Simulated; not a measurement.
Mean radius of the outermost occupied orbital (bohr) across the periodic table, ions of charge +1 in their NIST ground configurations, period by period with the f blocks last; some elements are not shown. Calculated with a radial shooting solver on a logarithmic mesh with Libxc functionals: scalar-relativistic Kohn-Sham, r2SCAN, spin-unpolarised, spherical densities, finite nucleus; meta-GGA in the generalised Kohn-Sham scheme; Fermi nuclear charge, rms radius of each element as measured or else 0.836 A^(1/3) + 0.57 fm.

Li 0.575(1s)  Be 2.32(2s)  B 1.79(2s)  C 1.51(2p)  N 1.28(2p)  O 1.11(2p)  F 0.981(2p)  Ne 0.880(2p)
Mg 2.85(3s)  Al 2.39(3s)  Si 2.44(3p)  P 2.13(3p)  S 1.89(3p)  Cl 1.70(3p)  Ar 1.55(3p)
K 1.42(3p)  Ca 3.70(4s)  Sc 3.44(4s)  Ti 3.24(4s)  V 1.55(3d)  Cr 1.41(3d)  Mn 2.83(4s)  Fe 2.73(4s)  Co 1.13(3d)  Ni 1.06(3d)  Cu 1.01(3d)  Zn 2.41(4s)  Ga 2.22(4s)  Ge 2.52(4p)  As 2.29(4p)  Se 2.11(4p)  Br 1.95(4p)  Kr 1.82(4p)
Rb 1.71(4p)  Sr 4.01(5s)  Zr 3.47(5s)  Nb 2.05(4d)  Mo 1.88(4d)  Tc 3.05(5s)  Ru 1.63(4d)  Rh 1.53(4d)  Pd 1.45(4d)  Ag 1.38(4d)  Cd 2.65(5s)  In 2.48(5s)  Sn 2.87(5p)  Sb 2.65(5p)  Te 2.47(5p)  I 2.32(5p)  Xe 2.18(5p)
Cs 2.07(5p)  Ba 4.47(6s)  Lu 3.30(6s)  Hf 3.14(6s)  Ta 3.09(6s)  W 2.97(6s)  Re 2.87(6s)  Os 2.77(6s)  Ir 2.69(6s)  Pt 1.63(5d)  Au 1.56(5d)  Hg 2.49(6s)  Tl 2.37(6s)  Pb 2.98(6p)  Bi 2.78(6p)  Po 2.61(6p)  At 2.46(6p)  Rn 2.34(6p)
Fr 2.23(6p)  Ra 4.41(7s)  Lr 3.21(7s)  Rf 3.05(7s)  Db 2.91(7s)  Sg 2.79(7s)  Bh 2.69(7s)  Hs 2.60(7s)
La 2.89(5d)  Ce 2.83(5d)  Pr 4.20(6s)  Nd 4.13(6s)  Pm 4.07(6s)  Sm 4.01(6s)  Eu 3.96(6s)  Gd 3.73(6s)  Tb 3.86(6s)  Dy 3.81(6s)  Ho 3.76(6s)  Er 3.71(6s)  Tm 3.67(6s)  Yb 3.62(6s)
Ac 3.98(7s)  Th 3.75(7s)  Pa 3.81(7s)  U 3.74(7s)  Np 3.75(7s)  Pu 3.84(7s)  Am 3.79(7s)  Cm 3.51(7s)  Bk 3.70(7s)  Cf 3.65(7s)  Es 3.60(7s)  Fm 3.56(7s)  Md 3.52(7s)  No 3.47(7s)

Run times: 104 timed runs behind this took 0.1 to 7.2 s of wall time each (median 0.25 s), on one thread (processor not recorded).
